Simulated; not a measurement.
Reactions of CH4FNSe (`NC(F)[SeH]`).

Gas-phase electronic energies from the program, PBE0-D4/def2-TZVP geometries. CCSD(T)/CBS adds triple-zeta CCSD(T) − MP2 to the extrapolated MP2 energy (def2 sets, frozen cores). This one scheme is used for every species, atoms too. Functionals use def2-TZVPP. Open shells (•) are unrestricted, without spin–orbit coupling. Spin–orbit coupling would lower the free atoms: a little for C, F; clearly for Se. def2 core potentials past Kr. Bonds to Ge, Se, Zr are less sure, by a few kJ/mol each and by 10 to 20 or more in all where they break to atoms, as the def2 sets lack core-valence functions. Scalar relativity is left out up to krypton. Each species was taken in one conformer, which may not be the lowest. Close contacts that the SMILES don't draw, and that count in the energies: H···Zr 2.61 Å in `C[S][Zr]([F])([F])[Cl]`.

```tsv
reaction	PBE0-D4 (kcal/mol)	HF/CBS(def2) (kcal/mol)
`NC(F)[SeH]` + `C=NBC` → `C=NB[SeH]` + `CC(N)F`	-21.7	-24.3
`NC(F)[SeH]` + H₂ → `NC[SeH]` + H–F	-16.3	-19.1
`NC(F)[SeH]` + CH₃OH → `COC(F)[SeH]` + NH₃	-0.5	-1.3
`NC(F)[SeH]` + `F[SiH](F)S` → `F[SiH](F)[SeH]` + `NC(F)S`	0.1	-0.4
`NC(F)[SeH]` + `OPO` → `OP(O)[SeH]` + `NCF`	-21.7	-20.0
`NC(F)[SeH]` + `C[S][Zr]([F])([F])[Cl]` → `[F][Zr]([F])([Cl])[SeH]` + `CSC(N)F`	-7.7	-10.4
`NC(F)[SeH]` + `CBO` → `CB(O)[SeH]` + `NCF`	-29.2	-29.7
`NC(F)[SeH]` + `C=[CH][GeH3]` → `C=[C]([GeH3])[SeH]` + `NCF`	-6.1	-5.3
`NC(F)[SeH]` → C• + F• + 4 H• + N• + Se•	638.2	417.1
`NC(F)[SeH]` + H₂O → `OC(F)[SeH]` + NH₃	0.2	-0.9
```

Q: Give the CCSD(T)/CBS values in the same order. (Best estimate.)

A: Computed: -22.7, -18.9, -1.6, 0.1, -20.8, -7.9, -29.5, -6.6, 637.0, 0.8 kcal/mol.

Largest T1 diagnostic: 0.016, for `C[S][Zr]([F])([F])[Cl]`.

Wall times of runs on species here (2 to 11 atoms): PBE0-D4/def2-TZVPP single point (25 runs), 0.05 to 12 s each on 2 to 4 threads, plus one NVIDIA H100 GPU for one of the runs; PBE0-D4/def2-TZVP vibrational analysis (22 runs), 0.15 s to 5.5 min each on 2 to 4 threads, plus one NVIDIA H100 GPU for one of the runs. They ran on various AMD EPYC, Arm Neoverse and Intel Xeon processors (where recorded). Some hosts and some GPUs were shared, and the program was a development build.
